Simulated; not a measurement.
`[CH3][Al]([SiH3])[Cl]` + `[OH][Cd][Br]` → `[SiH3][O][Cd][Br]` + `[CH3][AlH][Cl]`  (cleavage of the Si–Al bond)

Program: an electronic-structure code. Geometries: PBE0-D4/def2-TZVP. ΔE: electronic, gas phase. CCSD(T)/CBS adds triple-zeta CCSD(T) − MP2 to the extrapolated MP2 energy (def2 sets, frozen cores). Functionals use def2-TZVPP. Elements past krypton have def2 core potentials. For Br, Cd outer-core shells are correlated without core-valence functions, which leaves a few kJ/mol of doubt a bond. Scalar relativity is left out up to krypton. One conformer a species, not always the lowest.

CCSD(T)/CBS gives -97.7 kJ/mol.

(1) Another level gave -105.5 kJ/mol. Which?
A. BHLYP/def2-TZVPP
B. PBE-QIDH/def2-TZVPP
C. CAM-B3LYP-D4/def2-TZVPP
D. HF/def2-TZVPP

Largest T1 diagnostic among the species: 0.014.

Answers

(1) C. CAM-B3LYP-D4 -105.5, PBE-QIDH -97.3, HF/def2-TZVPP -131.7, BHLYP -112.3 kJ/mol.

From BLYP to BHLYP (50 % exact exchange), in def2-TZVPP and without D4, ΔE moves by −24.3 kJ/mol. At CCSD(T), def2-SVP lies −5.1 kJ/mol from the extrapolated value and def2-TZVPP −2.9 kJ/mol. Leaving LDA and LC-ωPBE aside and taking each functional with its dispersion term where it has one, the values, not all of them listed here, spread over 43.3 kJ/mol, from BHLYP-D4 to PBE-D4.

CCSD(T)/CBS has its own doubt, a few kJ/mol and more with outer-core shells, so smaller differences from it don't rank the levels.

Wall-clock times of runs on species here (4 to 10 atoms): PBE-D4/def2-TZVPP single point (4 runs), 1.6 to 2.6 s each; PBE0-D4/def2-TZVPP single point (4 runs), 1.9 to 3.3 s each; B3LYP-D4/def2-TZVPP single point (4 runs), 2.9 to 4.8 s each; PBE0-D4/def2-TZVP vibrational analysis (4 runs), 39 s to 1.9 min each. They ran on 2 to 4 threads of Arm Neoverse V1 (where recorded). Some hosts were shared, so the times are rough. The program was a development build.
